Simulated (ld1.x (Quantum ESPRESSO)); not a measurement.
## arsenic: excitation energies, all-electron against PAW

* Element: As
* Generator: ld1.x (Quantum ESPRESSO) 7.5
* Type: PAW
* Functional: PBE
* Relativity: non-relativistic
* Frozen core: [Ne]
* Valence charge: 23
* Reference configuration: 3s2 3p6 3d10 4s2 4p3
* Partial waves: 3s (bound): rcut 0.80, rcutus 0.85 bohr; 4s (bound): rcut 0.80, rcutus 0.85 bohr; 3p (bound): rcut 0.85, rcutus 1.05 bohr; 4p (bound): rcut 0.85, rcutus 1.05 bohr; 3d (bound): rcut 0.50, rcutus 0.70 bohr; 3d channel at -1.9 Ry: rcut 0.50, rcutus 0.70 bohr
* Local potential: all-electron potential smoothed inside 0.75 bohr (lloc = -1)
* Core correction: Bessel-smoothed model core inside 0.35 bohr
* Augmentation charge: BG, radius 0.55 bohr

Energies are relative to the spin-unpolarised reference configuration 3s2 3p6 3d10 4s2 4p3; without spin polarisation the order of configurations can differ from experiment. Not all tests gave a result: test run stopped at test 7 of 7 (negative rho).

Its overlap operator is not positive definite in a basis up to 400 Ry (lowest eigenvalue p -0.66), so the file is unfit for use: the generalised eigenproblem breaks down once the basis is large enough, and its test numbers describe a broken file.

```tsv
valence configuration	charge	ΔE all-electron (eV)	error AE − PS (meV)
3s2 3p6 3d10 4s2 4p2	+1	9.180	+5.9
3s2 3p6 3d10 4s2 4p1	+2	27.106	+42
3s2 3p6 3d10 4s2 4p0	+3	54.779	+154
3s2 3p6 3d10 4s2 4p3.3	-0.3	-1.245	0.0
3s2 3p6 3d10 4s1 4p3	+1	18.759	+3.5
3s1 3p6 3d10 4s2 4p3	+1	194.866	+99
```

The ghost test of this file was not conclusive.

Timing: the calculation behind this needed 2 s of wall time on one thread (processor not recorded).
